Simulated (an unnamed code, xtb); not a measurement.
CCl2Si: which of two structures lies lower

We compare a, a singlet given by its coordinates, with b, `[Si]=C(Cl)Cl`, a singlet. Both are isolated molecules in the gas phase, relaxed with PBE0-D3(BJ)/pcseg-1.

a (Å):

```yaml
atoms:
  - { symbol: C, position_ang: [0.7896, 0.1582, -0.1804] }
  - { symbol: Cl, position_ang: [1.9576, 0.4603, -1.2851] }
  - { symbol: Cl, position_ang: [-1.7306, 0.0114, 1.6715] }
  - { symbol: Si, position_ang: [0.1521, -0.6991, 1.1506] }
```

Close contacts (Å): C1–Cl2 1.64, C1–Si4 1.71, Cl3–Si4 2.08.

b (Å):

```xyz
4

C    -0.1654    0.3590    0.6360
Cl   -0.8797   -1.1043    0.0279
Cl    0.1909    1.5853   -0.5430
Si    0.1747    0.5840    2.3353
```

Energies in hartree; the thermal terms are from PBE0-D3(BJ)/pcseg-1 harmonic frequencies (ideal gas, rigid rotor, one conformer each, 200 K, 1 atm) and include the zero-point energy:

|  | a | b |
| --- | --- | --- |
| E, CCSD(T)/def2-TZVPP | −1246.446885 | −1246.445891 |
| zero-point energy | 0.006738 | 0.007016 |
| H(200 K) − E | 0.010279 | 0.010476 |
| G(200 K) − E | −0.011815 | −0.011217 |

Question: Work out ΔE, ΔE₀, ΔH and ΔG for a → b in kcal/mol (1 Eh = 627.51 kcal/mol) and the equilibrium ratio [b]/[a].

Answer: 1. ΔE = −1246.445891 − (−1246.446885) = +0.000994 Eh = +0.62 kcal/mol.
2. ΔE₀ = ΔE + ΔZPE = +0.000994 + (+0.000278) Eh = +0.80 kcal/mol.
3. ΔH = ΔE + (+0.000197) Eh = +0.75 kcal/mol.
4. ΔG = ΔE + (+0.000598) Eh = +1.00 kcal/mol, so ΔS = (ΔH − ΔG)/T = −5.3 J/(mol K).
5. kT = 0.6334 mEh, so K = [b]/[a] = exp(−ΔG/kT) = exp(−2.51) ≈ 0.081.

The two are too close for this level to say which is favoured. An error of 1 kcal/mol in ΔG would change K by a factor of 12. Large T1 diagnostics make the coupled-cluster value less sure. Mirror images and further conformers aren't counted.

Other levels gave ΔE = −2.7 (PBE0-D3(BJ)/pcseg-1); −1.7 (HF/def2-TZVPP); −8.1 (MP2/def2-TZVPP) kcal/mol. The correlated steps freeze 16 core orbitals. Programs: unnamed code.

Hardware: 12 timed runs behind this (inputs of 4 atoms), on one thread of Intel Xeon Platinum 8488C (Sapphire Rapids). The hosts were shared, and the unnamed code was a development build.
